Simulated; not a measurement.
A set of 12 reactions (substitution), with CCSD(T)/CBS values in kJ/mol:

```json
{"reaction": "`C[Te]C(C)=N` + `[CH3][Ga]([F])[SH]` → `C[S][Ga]([CH3])[F]` + `C[Te]C=N`", "ΔE": "50.0"}
{"reaction": "`C=C[SiH3]` + `OC[SeH]` → `C=C[Se]CO` + SiH₄", "ΔE": "27.3"}
{"reaction": "`CC[Si](O)(O)OC` + `OCF` → `CCOCF` + `CO[SiH](O)O`", "ΔE": "69.3"}
{"reaction": "`C=CC(N)[SeH]` + `CC(O)F` → `C=COC(C)F` + `NC[SeH]`", "ΔE": "43.5"}
{"reaction": "`O[CH2][ZnH]` + CH₃SH → `CSCO` + `[ZnH2]`", "ΔE": "-17.1"}
{"reaction": "`CC(C)(C)[O][AlH2]` + `[NH]=[Ta]([NH2])([NH2])[OH]` → `CC(C)(C)[N]=[Ta]([NH2])([NH2])[OH]` + `[OH][AlH2]`", "ΔE": "-38.0"}
{"reaction": "`C=C[SiH]1CN1` + H–F → `C=CF` + `C1N[SiH2]1`", "ΔE": "81.4"}
{"reaction": "`CNC=O` + `SS` → `O=CSS` + CH₃NH₂", "ΔE": "47.0"}
{"reaction": "`N=C(F)[SiH3]` + `O[SiH3]` → `N=C([SiH3])O[SiH3]` + H–F", "ΔE": "-30.2"}
{"reaction": "`[F][GeH2][O]C(F)(F)F` + `OCF` → `FCOC(F)(F)F` + `[OH][GeH2][F]`", "ΔE": "9.0"}
{"reaction": "`BC(C)F` + `OC(F)F` → `CC(F)OC(F)F` + BH₃", "ΔE": "42.2"}
{"reaction": "`CCCl` + H₂Te → `CC[TeH]` + HCl", "ΔE": "-23.6"}
```

Program: an electronic-structure code. Geometries: PBE0-D4/def2-TZVP. ΔE: electronic, gas phase. CCSD(T)/CBS adds triple-zeta CCSD(T) − MP2 to the extrapolated MP2 energy (def2 sets, frozen cores). This one scheme is used for every species. Functionals use def2-TZVPP. B3LYP here is the variant with VWN-RPA as its local correlation; programs differ in this. Elements past krypton have def2 core potentials. For Ga, Ge, Se, Ta, Te outer-core shells are correlated without core-valence functions, which leaves a few kJ/mol of doubt a bond. Scalar relativity is left out up to krypton. One conformer a species, not always the lowest.

(1) Give the mean, mean absolute and largest difference (level minus CCSD(T)/CBS, kJ/mol) for: PBE-D4, r2SCAN-D4, PBE0-D4, ωB97X-V, PBE, r2SCAN, B3LYP, HF/def2-TZVPP, CCSD/def2-TZVPP, HF/def2-QZVPP, SCS-MP2/def2-QZVPP, HF/CBS(def2), MP2/CBS(def2), CCSD/CBS(def2). (Best estimate.)

The largest T1 diagnostic in the set is 0.018, for `[NH]=[Ta]([NH2])([NH2])[OH]` (customary mark 0.02).

CCSD(T)/CBS is a level of theory with its own doubt, and the functionals carry their triple-zeta basis error, so these figures describe this set and don't rank the functionals.

Results:

(1) The program gave:
| level | mean | mean absolute | largest |
| --- | --- | --- | --- |
| PBE-D4 | -0.7 | 5.7 | -16.3 |
| r2SCAN-D4 | -0.3 | 5.6 | -17.1 |
| PBE0-D4 | 0.5 | 4.8 | -11.4 |
| ωB97X-V | -0.3 | 7.5 | -19.1 |
| PBE | -0.2 | 7.9 | -23.4 |
| r2SCAN | -0.1 | 6.3 | -19.2 |
| B3LYP | 0.5 | 9.9 | -26.5 |
| HF/def2-TZVPP | 1.0 | 14.7 | -27.0 |
| CCSD/def2-TZVPP | 0.1 | 3.1 | -7.9 |
| HF/def2-QZVPP | 1.0 | 14.9 | -27.0 |
| SCS-MP2/def2-QZVPP | -1.4 | 2.0 | -9.5 |
| HF/CBS(def2) | 1.0 | 14.9 | -27.0 |
| MP2/CBS(def2) | -0.6 | 5.4 | -17.0 |
| CCSD/CBS(def2) | 1.1 | 2.0 | 4.5 |

Wall times of runs on species here (2 to 23 atoms): PBE-D4/def2-TZVPP single point (46 runs), 0.2 to 15 s each on 2 to 6 threads, plus one NVIDIA H100 GPU for 4 of the runs; r2SCAN-D4/def2-TZVPP single point (46 runs), 0.5 to 23 s each on 2 to 6 threads, plus one NVIDIA H100 GPU for 4 of the runs; CCSD(T)/def2-QZVPP single point (9 runs), 0.75 to 30 s each on 2 to 4 threads, plus one NVIDIA H100 GPU for one of the runs; MP2/def2-QZVPP single point (35 runs), 3.7 s to 2.2 min each on 2 to 6 threads, plus one NVIDIA H100 GPU for 5 of the runs; PBE0-D4/def2-TZVP relaxation (46 runs), 0.65 s to 2.8 min each on 2 to 6 threads, plus one NVIDIA H100 GPU for 5 of the runs; PBE0-D4/def2-TZVP vibrational analysis (36 runs), 1.2 s to 8.1 min each on 2 to 4 threads. They ran on various AMD EPYC, Arm Neoverse and Intel Xeon processors (where recorded). Some hosts and some GPUs were shared with other jobs. The program was a development build.
